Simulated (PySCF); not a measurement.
**Spinor energies of Pa⁵⁵⁺ (protactinium, charge +55)**

Start: [Kr]. Calculated with PySCF 2.14 in an uncontracted even-tempered set (18 s from 3.8 bohr⁻², ratio 2.6; 16 p from 5 bohr⁻², ratio 2.6; 11 d from 5 bohr⁻², ratio 2.6; 5 f from 5.1 bohr⁻², ratio 2.8): generalised Hartree-Fock with the X2C-1e Hamiltonian and a Gaussian nucleus; spin-orbit coupling (SO) screened by Boettger's factors.

```tsv
spinor shell	electrons	ε, screened SO (eV)	weight of nominal j (screened SO)	rms radius, screened SO (bohr)
1s1/2	2	-116291.7	1.000	0.0155
2s1/2	2	-24298.6	1.000	0.0628
2p1/2	2	-23515.7	1.000	0.0527
2p3/2	4	-19881.4	1.000	0.0621
3s1/2	2	-8346.8	1.000	0.158
3p1/2	2	-8000.8	1.000	0.150
3d3/2	4	-6592.5	1.000	0.145
3d5/2	6	-6412.6	1.000	0.150
4s1/2	2	-3938.2	1.000	0.320
4p1/2	2	-3776.2	1.000	0.314
4p3/2	4	-3487.5	1.000	0.339
```

Where does 3p3/2 lie, and what is the 3p spin-orbit splitting (screened SO)?

At -7125.2 eV, 875.63 eV above 3p1/2.

| quantity | screened SO |
| --- | --- |
| E (hartree) | -24922.30082 |
| M_J | 0 |
| ⟨J²⟩ | 0.000 |
| ⟨L²⟩ | 0.203 |
| ⟨S²⟩ | 0.203 |

Breit and QED terms are absent; they matter most for the inner s and p1/2 levels.

Densities and radii are taken from the X2C orbitals without a picture-change correction, which distorts them close to the nucleus.

Time and hardware: the PySCF run behind this took 18 s on one thread of Arm Neoverse V1. The host was shared with other jobs, which can slow a run. Work shared with other runs, such as the integrals, isn't counted.
